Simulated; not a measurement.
GeHEt3 (C₆H₁₆Ge). Total charge 0; singlet. Geometry PBE-D4/def2-SVP.

```xyz
23

C    -0.7345    1.6613    0.5925
C    -2.1310    2.0507    0.0981
C     1.8543   -0.2929    0.3546
C     2.8438    0.8278    0.0211
C    -1.1438   -1.5249    0.0786
C    -0.7019   -2.8002   -0.6459
Ge    0.0088    0.0463   -0.2838
H     0.0505    0.2897   -1.8299
H    -0.0153    2.4926    0.4309
H    -0.7413    1.4696    1.6876
H    -2.5126    2.9633    0.6032
H    -2.1363    2.2542   -0.9932
H    -2.8731    1.2454    0.2805
H     2.1907   -1.2566   -0.0842
H     1.7986   -0.4582    1.4526
H     3.8678    0.6027    0.3877
H     2.9176    0.9951   -1.0739
H     2.5420    1.7943    0.4762
H    -2.1828   -1.2527   -0.2054
H    -1.1565   -1.6789    1.1795
H    -1.3727   -3.6579   -0.4268
H    -0.6955   -2.6628   -1.7475
H     0.3236   -3.1079   -0.3525
```

Another isomer (singlet) lies 0.50 eV lower at PBE0-D4/def2-TZVP; other spin states weren't run for this one.

Task: Estimate the orbital energies around the gap (eV) with HF/STO-3G, PBE-D4/def2-SVP, revPBE-D4/def2-TZVP, BLYP-D4/def2-TZVP, PBE0-D4/def2-TZVP.

Result: 
| orbital | HF/STO-3G | PBE-D4/def2-SVP | revPBE-D4/def2-TZVP | BLYP-D4/def2-TZVP | PBE0-D4/def2-TZVP |
| --- | --- | --- | --- | --- | --- |
| HOMO−9 | -13.39 | -9.26 | -9.29 | -9.23 | -10.83 |
| HOMO−8 | -12.82 | -8.83 | -8.86 | -8.80 | -10.36 |
| HOMO−7 | -12.65 | -8.78 | -8.79 | -8.72 | -10.29 |
| HOMO−6 | -12.65 | -8.77 | -8.79 | -8.72 | -10.29 |
| HOMO−5 | -12.40 | -8.32 | -8.37 | -8.34 | -9.85 |
| HOMO−4 | -12.06 | -8.00 | -8.07 | -8.04 | -9.52 |
| HOMO−3 | -12.06 | -8.00 | -8.07 | -8.04 | -9.52 |
| HOMO−2 | -9.88 | -6.91 | -6.96 | -6.91 | -8.25 |
| HOMO−1 | -9.05 | -6.34 | -6.34 | -6.28 | -7.59 |
| HOMO | -9.05 | -6.34 | -6.34 | -6.28 | -7.59 |
| LUMO | 12.35 | 0.84 | 0.41 | 0.32 | 1.09 |
| LUMO+1 | 13.25 | 0.89 | 0.51 | 0.42 | 1.18 |
| LUMO+2 | 13.25 | 0.89 | 0.51 | 0.43 | 1.19 |
| LUMO+3 | 13.72 | 1.80 | 1.23 | 1.15 | 2.00 |
| LUMO+4 | 17.02 | 1.90 | 1.58 | 1.51 | 2.34 |
| LUMO+5 | 17.03 | 2.04 | 1.65 | 1.58 | 2.38 |

Timing: 5 timed runs behind this (inputs of 23 atoms) took 0.45 to 14 s of wall time each (median 7.5 s), on 4 threads of Arm Neoverse V1. Among them: PBE-D4/def2-SVP single point, 3.4 s; BLYP-D4/def2-TZVP single point, 7.5 s; revPBE-D4/def2-TZVP single point, 8.5 s; PBE0-D4/def2-TZVP single point, 14 s. Launch command: `dft run in.yaml --threads 4 --pin off --events-out ev --progress --plain --max-ram 4787MiB`. Each time covers all that its run computed. The hosts were shared, so the times are rough. The program was a development build.
